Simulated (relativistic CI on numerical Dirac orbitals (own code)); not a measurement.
## Electric-dipole lines of Lv LXXII

These numbers are calculated, not measured: Dirac-Coulomb-Breit CI, KLI orbitals optimised for each configuration, model QED (radiative potential, 1s self-energy scaled to tabulated hydrogen-like ionisation energies up to Z = 110 and extrapolated), unscaled Slater integrals (own radial code, finite nucleus).

Configurations in the expansion (outside the closed core [Ar] 3d10): 4s2 4p6 4d9, 4s2 4p6 4d8 4f, 4s2 4p5 4d10, 4s2 4p5 4d9 4f, 4s 4p6 4d10, 4s 4p6 4d9 4f, 4s2 4p6 4d8 5s, 4s2 4p6 4d7 4f 5s, 4s2 4p6 4d8 5p, 4s2 4p6 4d8 5d, 4s2 4p5 4d9 5s, 4s2 4p6 4d7 5s2, 4s2 4p6 4d6 4f 5s2, 4s2 4p5 4d7 4f 5s2, 4s 4p6 4d7 4f 5s2. Double excitations out of closed p, d and f shells are left out; levels of such configurations are missing from the list, as are those of other unlisted configurations, and high levels can miss mixing partners.

```
λ vac (nm)                         Lower                         Upper   A (s⁻¹)  log gf  S velocity/length
   0.75377        4s2 4p6 4d9 2D_5/2 [1]  4s2 4p6 4d8 5p 2F°_7/2 [183]  2.79e+13    0.28               0.91
   0.75581        4s2 4p6 4d9 2D_5/2 [1]  4s2 4p6 4d8 5p 2D°_5/2 [181]  1.93e+13    0.00               0.91
   0.84223        4s2 4p6 4d9 2D_3/2 [2]    4s2 4p5 4d10 2P°_1/2 [185]  9.85e+13    0.32               1.00
    1.9128        4s2 4p6 4d9 2D_5/2 [1]   4s2 4p6 4d8 4f 2P°_3/2 [61]  1.92e+13    0.63               0.80
    1.9351        4s2 4p6 4d9 2D_5/2 [1]   4s2 4p6 4d8 4f 2F°_5/2 [56]  2.97e+12    0.00               0.73
    1.9462        4s2 4p6 4d9 2D_5/2 [1]   4s2 4p6 4d8 4f 2D°_5/2 [51]  1.09e+13    0.57               0.72
    1.9465        4s2 4p6 4d9 2D_5/2 [1]   4s2 4p6 4d8 4f 2F°_7/2 [50]  1.37e+13    0.80               0.81
    1.9565        4s2 4p6 4d9 2D_3/2 [2]   4s2 4p6 4d8 4f 2F°_5/2 [78]  1.30e+13    0.65               0.81
    1.9767        4s2 4p6 4d9 2D_3/2 [2]   4s2 4p6 4d8 4f 2D°_3/2 [77]  1.12e+13    0.42               0.72
    2.1492  4s2 4p6 4d8 4f 4I°_15/2 [15]  4s2 4p5 4d9 4f 4H_13/2 [116]  7.23e+12    0.85               0.87
    2.1512   4s2 4p6 4d8 4f 2I°_13/2 [6]  4s2 4p5 4d9 4f 2H_11/2 [100]  7.49e+12    0.79               0.87
    2.1541    4s2 4p6 4d8 4f 4F°_7/2 [5]    4s2 4p5 4d9 4f 4F_5/2 [96]  4.25e+12    0.25               0.88
    2.1555  4s2 4p6 4d8 4f 4H°_13/2 [18]  4s2 4p5 4d9 4f 4G_11/2 [118]  5.48e+12    0.66               0.87
    2.1606   4s2 4p6 4d8 4f 4H°_11/2 [9]   4s2 4p5 4d9 4f 4G_9/2 [101]  6.54e+12    0.66               0.88
    2.1683    4s2 4p6 4d8 4f 4G°_9/2 [7]    4s2 4p5 4d9 4f 2G_7/2 [98]  5.74e+12    0.51               0.88
    2.2824   4s2 4p6 4d8 4f 2I°_13/2 [6]   4s2 4p5 4d9 4f 2I_13/2 [87]  1.68e+12    0.26               0.97
    2.4652        4s2 4p6 4d9 2D_3/2 [2]   4s2 4p6 4d8 4f 2D°_3/2 [72]  3.47e+12    0.10               0.67
    2.5030        4s2 4p6 4d9 2D_3/2 [2]   4s2 4p6 4d8 4f 2F°_5/2 [70]  2.58e+12    0.16               0.76
    2.5063        4s2 4p6 4d9 2D_5/2 [1]   4s2 4p6 4d8 4f 2F°_7/2 [28]  2.41e+12    0.26               0.76
    2.5101        4s2 4p6 4d9 2D_5/2 [1]   4s2 4p6 4d8 4f 2D°_5/2 [27]  2.36e+12    0.13               0.66
```

Terms are leading LS components. Brackets give the number of a level in order of energy, since labels repeat. The list gives strong lines, with weight on those to low levels, among the lowest 200 of 2742 levels, so that lines to higher ones, which can be the strongest, are missing. Levels whose partners in the same complex of configurations lie outside the list can be far off, and so can their lines. Rates are taken at the computed energies, electric ones in the length gauge. A velocity-to-length ratio far from 1 marks an uncertain rate.

At this charge energies of transitions that change n are usually good to better than 1 %, and those within a shell (Δn = 0) to a few per cent.

**Question.** From the table, what is the radiative lifetime of 4s2 4p6 4d8 5p 2F°_7/2?

**Answer.** The listed rates from this level add up to about 2.79e+13 s⁻¹, 100 % of its decay; with all channels τ = 3.58e-14 s.

LS names give the leading component of a level, which can be under half, so a name can repeat, a term be missing and a line seem to break the LS rules.

The run behind this took 2.3 s (wall time) on one thread of Intel Xeon Platinum 8375C (Ice Lake). The host was shared, so the time is rough.
